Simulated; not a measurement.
Reactions of `CC=N[SiH2]C`.

Gas-phase electronic energies from the program, PBE0-D4/def2-TZVP geometries. CBS: MP2 limit from def2 TZ/QZ plus the TZ coupled-cluster correction, frozen cores. This one scheme is used for every species. Double bonds are as drawn, so ΔE can hold a change between cis and trans. Triplets are unrestricted, without spin–orbit coupling. One conformer a species, not always the lowest.

Q: Order these by ΔE at CCSD(T)/CBS, lowest first. (Best estimate.)
A. `C/C=N\[SiH2]C` → `C/C=N\[SiH3]` + `[CH2]` (triplet)
B. `C/C=N\[SiH2]C` + HCl → `C/C=N\[SiH2]Cl` + CH₄
C. `C/C=N\[SiH2]C` → `CC=N` + `C[SiH]`
D. `C/C=N\[SiH2]C` → `C/C(N)=C\[SiH3]`

A: B (-112.9 kJ/mol), D (+62.4 kJ/mol), C (+269.6 kJ/mol), A (+482.5 kJ/mol).

Largest T1 diagnostic: 0.013, for `C/C=N\[SiH3]`.

Wall-clock times of runs on species here: PBE0-D4/def2-TZVP vibrational analysis (8 runs), 1.5 s to 4.8 min each. They ran on 2 to 4 threads of various AMD EPYC, Arm Neoverse and Intel Xeon processors (where recorded). Some shared hosts; development build.
